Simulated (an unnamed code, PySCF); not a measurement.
Gas-phase reaction 4 R1 + R2 → 3 P1 + P2 + P3, each structure at its B3LYP-D3(BJ)/def2-TZVP stationary point, reached from a drawn start (curvature not checked).
P1: CH4 (SMILES C), charge 0, multiplicity 1.
R1: H2 (SMILES [H][H]), charge 0, multiplicity 1.
P2, HCl (SMILES Cl) (charge 0, multiplicity 1):
```json
[
 {"atom": "Cl", "x (Å)": "0.0000", "y (Å)": "0.0000", "z (Å)": "0.6410"},
 {"atom": "H", "x (Å)": "0.0000", "y (Å)": "0.0000", "z (Å)": "-0.6410"}
]
```
P3, SiH4 (SMILES [SiH4]) (charge 0, multiplicity 1):
```xyz
5

Si     0.000     0.000     0.000
H      0.855     0.855     0.855
H     -0.855    -0.855     0.855
H     -0.855     0.855    -0.855
H      0.855    -0.855    -0.855
```
R2: C3H9ClSi (SMILES C[Si](C)(C)Cl), charge 0, multiplicity 1.

P less R. No zero-point or thermal terms.

Cores are frozen in the correlated methods. CBS: X⁻³ extrapolation of the correlation energy, Hartree–Fock from the larger set.

The values were computed with the unnamed code (Gaussian orbitals); PySCF for the D3/D4 terms. Each number belongs to the level named beside it.

PBE/def2-TZVPP gives 0.60 kcal/mol for the reaction energy.

Task: Where do these levels fall relative to PBE: PBE-D3(BJ)/def2-TZVPP, r2SCAN/def2-TZVPP, B3LYP/def2-TZVPP, wB97M-V/def2-TZVPP, B2PLYP/def2-TZVPP, MP2/CBS(cc-pV(T+d)Z, cc-pV(Q+d)Z), MP2/CBS(cc-pV(T+d)Z, cc-pV(Q+d)Z) + ΔCCSD(T)/cc-pV(T+d)Z.

Result: PBE-D3(BJ)/def2-TZVPP 4.53; r2SCAN/def2-TZVPP 4.61; B3LYP/def2-TZVPP -6.71; wB97M-V/def2-TZVPP 4.23; B2PLYP/def2-TZVPP -1.95; MP2/CBS(cc-pV(T+d)Z, cc-pV(Q+d)Z) 10.32; MP2/CBS(cc-pV(T+d)Z, cc-pV(Q+d)Z) + ΔCCSD(T)/cc-pV(T+d)Z 4.07 kcal/mol. 5 of 7 lie above PBE; the widest gap is to MP2/CBS(cc-pV(T+d)Z, cc-pV(Q+d)Z).

The unnamed code is an electronic-structure program.
